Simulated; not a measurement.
Reactions of `N#C[Si](F)(F)C#N`.

Gas-phase electronic energies from the program, PBE0-D4/def2-TZVP geometries. CCSD(T)/CBS adds triple-zeta CCSD(T) − MP2 to the extrapolated MP2 energy (def2 sets, frozen cores). This one scheme is used for every species. def2 core potentials past Kr. For Se, Sn outer-core shells are correlated without core-valence functions, which leaves a few kJ/mol of doubt a bond. Scalar relativity is left out up to krypton. One conformer a species, not always the lowest.

Q: Order these by ΔE at CCSD(T)/CBS, lowest first. (Best estimate.)
A. `N#C[Si](F)(F)C#N` + `N#[C][SnH2][Cl]` → `N#C[Si](F)(F)Cl` + `N#[C][SnH2][C]#N`
B. `N#C[Si](F)(F)C#N` + `C[SeH]` → `N#C[SiH](F)F` + `N#CC[SeH]`
C. `N#C[Si](F)(F)C#N` + `N#[C][SnH2][C]#N` → `N#[C][SnH]([C]#N)[C]#N` + `N#C[SiH](F)F`
D. `N#C[Si](F)(F)C#N` + `BO` → `BOC#N` + `N#C[SiH](F)F`

A: A (-2.3 kcal/mol), C (+3.4 kcal/mol), B (+9.9 kcal/mol), D (+30.4 kcal/mol).

Largest T1 diagnostic: 0.016, for `BOC#N`.

Wall times of runs on species here: PBE0-D4/def2-TZVP vibrational analysis (10 runs), 13 s to 3.9 min each. They ran on 2 to 4 threads of various AMD EPYC, Arm Neoverse and Intel Xeon processors (where recorded), plus one NVIDIA H100 GPU for one of the runs. Some shared hosts and GPUs; development build.
